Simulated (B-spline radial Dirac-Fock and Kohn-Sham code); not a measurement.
## Internal conversion coefficients of Ts at 292 keV

Z = 117 (tennessine), transition energy 292 keV. Level of theory: a Dirac-Hartree-Slater potential of the neutral atom with a Latter tail (no hole, which puts coefficients of high multipoles low close above an edge), finite nucleus with surface currents; a radial B-spline solver. Subshells that would emit electrons below 1 keV are left out.

| subshell | electron energy (keV) | E3 | E4 | E5 | M2 | M4 |
| --- | --- | --- | --- | --- | --- | --- |
| K | 75.05 | 0.150 | 0.156 | 0.149 | 12.5 | 8.98 |
| L1 | 246.78 | 0.959 | 4.40 | 17.8 | 6.50 | 56.8 |
| L2 | 247.62 | 6.12 | 33.1 | 151 | 1.38 | 17.6 |
| L3 | 261.77 | 0.746 | 3.61 | 16.7 | 0.572 | 74.7 |
| M1 | 279.70 | 0.345 | 1.81 | 8.35 | 1.83 | 21.6 |
| M2 | 280.18 | 1.98 | 11.9 | 60.3 | 0.434 | 6.82 |
| M3 | 283.64 | 0.251 | 1.25 | 6.21 | 0.190 | 29.4 |
| M4 | 284.45 | 0.00953 | 0.402 | 6.41 | 0.00484 | 0.846 |
| M5 | 285.01 | 0.0112 | 0.201 | 2.15 | 0.000111 | 0.958 |
| total |  | 11.7 | 63.9 | 308 | 24.5 | 245 |

**Question.** For a pure M2 transition, what fraction of decays emits a photon?

**Answer.** 1/(1 + α) = 0.0392 with the total α = 24.5; the total includes the outer subshells that are not listed.

Values without a named source are computed, but for edge energies of neutral atoms, which are taken from tables.
